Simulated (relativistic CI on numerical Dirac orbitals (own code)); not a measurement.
# Electric-dipole transitions in Lr XL

Method of calculation: Dirac-Coulomb-Breit CI, orbitals from a KLI potential per configuration, model QED (radiative potential, 1s self-energy scaled to tabulated hydrogen-like ionisation energies), unscaled Slater integrals (own radial code, finite nucleus).

Configuration list (outside the closed core [Kr] 4d10): 4f14 5s2 5p2, 4f14 5s 5p3, 4f14 5s2 5p 5d, 4f14 5p4, 4f14 5s2 5d2, 4f14 5s2 5p 5f, 4f14 5s 5p2 5d, 4f14 5s2 5p 5g, 4f14 5s 5p2 5f, 4f14 5s2 5f2, 4f14 5p2 5d2, 4f12 5s2 5p4, 4f14 5p3 5d, 4f14 5s2 5d 5f, 4f13 5s2 5p3, 4f14 5s 5p2 5g. Levels of other configurations are missing.

| λ vac (nm) | Lower | Upper | A (s⁻¹) | log gf | S velocity/length |
| --- | --- | --- | --- | --- | --- |
| 4.0318 | 4f14 5s2 5p 5d 3F°_2 [6] | 4f14 5s2 5d2 3F_2 [79] | 3.04e+12 | 0.57 | 0.93 |
| 4.1026 | 4f14 5s 5p3 3D°_1 [5] | 4f14 5s 5p2 5d 3F_2 [59] | 2.72e+12 | 0.54 | 0.92 |
| 4.1027 | 4f14 5s2 5p2 3P_0 [1] | 4f14 5s2 5p 5d 3D°_1 [8] | 4.33e+12 | 0.52 | 1.01 |
| 4.1378 | 4f14 5s 5p3 3P°_2 [4] | 4f14 5s 5p2 5d 3D_2 [52] | 3.37e+12 | 0.64 | 0.92 |
| 4.1425 | 4f14 5s 5p3 3D°_3 [15] | 4f14 5s 5p2 5d 3F_4 [138] | 2.29e+12 | 0.73 | 0.96 |
| 4.1485 | 4f14 5s2 5p 5d 3F°_3 [11] | 4f14 5s2 5d2 1G_4 [83] | 3.20e+12 | 0.87 | 0.93 |
| 4.1494 | 4f14 5s2 5p2 1D_2 [3] | 4f14 5s2 5p 5d 3F°_3 [23] | 2.87e+12 | 0.72 | 1.00 |
| 4.1551 | 4f14 5s 5p3 3P°_2 [4] | 4f14 5s 5p2 5d 3D_3 [50] | 2.93e+12 | 0.73 | 0.93 |
| 4.1573 | 4f14 5s 5p3 3D°_1 [5] | 4f14 5s 5p2 5d 3D_1 [57] | 3.82e+12 | 0.47 | 0.91 |
| 4.1704 | 4f14 5s2 5p2 1D_2 [3] | 4f14 5s2 5p 5d 3D°_2 [22] | 2.10e+12 | 0.44 | 1.01 |
| 4.2228 | 4f14 5s2 5p 5d 3D°_1 [8] | 4f14 5s2 5d2 3F_2 [79] | 3.93e+12 | 0.72 | 0.94 |
| 4.8928 | 4f14 5s2 5p 5d 3F°_2 [6] | 4f14 5s 5p2 5d 3G_3 [54] | 2.31e+12 | 0.76 | 0.97 |
| 4.9325 | 4f14 5s2 5p2 1D_2 [3] | 4f14 5s 5p3 1D°_2 [18] | 1.99e+12 | 0.56 | 1.00 |
| 4.9417 | 4f14 5s2 5p 5d 3D°_1 [8] | 4f14 5s 5p2 5d 3F_2 [59] | 2.18e+12 | 0.60 | 0.96 |
| 5.0445 | 4f14 5s2 5p 5d 3P°_2 [10] | 4f14 5s 5p2 5d 3D_3 [68] | 1.67e+12 | 0.65 | 0.97 |
| 6.7480 | 4f14 5s2 5p 5d 3D°_3 [28] | 4f14 5s2 5p 5f 1G_4 [117] | 1.52e+12 | 0.97 | 0.92 |
| 6.8607 | 4f14 5s2 5p2 3P_2 [7] | 4f14 5s2 5p 5d 3D°_3 [28] | 1.34e+12 | 0.82 | 0.98 |
| 7.0831 | 4f14 5s2 5p2 3P_1 [2] | 4f14 5s2 5p 5d 3P°_2 [10] | 6.03e+11 | 0.36 | 0.98 |
| 7.1594 | 4f14 5s 5p3 3P°_2 [4] | 4f14 5s 5p2 5d 3D_3 [20] | 5.20e+11 | 0.45 | 0.90 |
| 7.2072 | 4f14 5s2 5p2 1D_2 [3] | 4f14 5s2 5p 5d 3F°_3 [11] | 5.11e+11 | 0.45 | 0.99 |

Terms are leading LS components. Brackets give the number of a level in order of energy, since labels repeat. The list gives strong lines, with weight on those to low levels, among the lowest 200 of 634 levels, so that lines to higher ones, which can be the strongest, are missing. Levels whose partners in the same complex of configurations lie outside the list can be far off, and so can their lines. Rates are taken at the computed energies, electric ones in the length gauge. A velocity-to-length ratio far from 1 marks an uncertain rate.

At this charge energies of transitions that change n are usually good to better than 1 %, and those within a shell (Δn = 0) to a few per cent.

(1) From the table, what is the radiative lifetime of 4f14 5s2 5d2 3F_2?

Results:

(1) The listed rates from this level add up to about 6.97e+12 s⁻¹, 99 % of its decay; with all channels τ = 1.42e-13 s.

LS names give the leading component of a level, which can be under half, so a name can repeat, a term be missing and a line seem to break the LS rules.

The calculation behind this took 0.98 s on one thread (processor not recorded).
